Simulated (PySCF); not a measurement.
HCl2FSi (SMILES F[SiH](Cl)Cl), singlet, geometry from GFN2-xTB; DF-MP2/def2-SVP run with PySCF.

A correct input:

Here is a job for PySCF.
```python
from pyscf import gto, scf, mp

mol = gto.M(
    atom='''
Si    0.004010    0.406522    0.356339
F    -0.113682    1.653314   -0.650913
Cl   -1.624267   -0.708086    0.078774
Cl    1.677728   -0.561506   -0.125606
H     0.058174    1.011940    1.665624
''',
    basis='def2-svp',
    charge=0,
    spin=0,
    verbose=3,
)

mf = scf.RHF(mol)
mf = mf.density_fit(auxbasis='def2-universal-jkfit')
mf.kernel()

pt = mp.MP2(mf, frozen=16)
pt.kernel()
print('E(MP2) = %.10f' % pt.e_tot)
```

It converges to -1308.19435 Eh.

Edit:
```diff
 pt.kernel()
-print('E(MP2) = %.10f' % pt.e_tot)
+print('E(MP2) = %.10f' % pt.e_corr)
```

Q: Predict the outcome of the edited job.

A: pt.e_corr was printed as the total energy. The run ends without an error and prints the correlation energy, -0.54142 Eh, under the name of the total, which is -1308.19435 Eh.

Edit:
```diff
-pt = mp.MP2(mf, frozen=16)
+pt = mp.MP2(mf)
 pt.kernel()
```

Q: What does the program do after this edit?

A: frozen was left out, so core electrons are correlated in a valence basis. The run ends without an error, but with the wrong result: -1308.22408 Eh against -1308.19435 Eh for the correct input (-18.66 kcal/mol). Signs: MP2 correlation energy -0.5712 Eh in place of -0.5414 Eh.

Edit:
```diff
-pt = mp.MP2(mf, frozen=16)
+pt = mf.MP2(frozen=16)
 pt.kernel()
```

Q: Predict the outcome of the edited job.

A: frozen was passed through mf.MP2(...) on a density-fitted mean field. The run ends without an error, but with the wrong result: -1308.22408 Eh against -1308.19435 Eh for the correct input (-18.66 kcal/mol). Signs: MP2 correlation energy -0.5712 Eh in place of -0.5414 Eh.
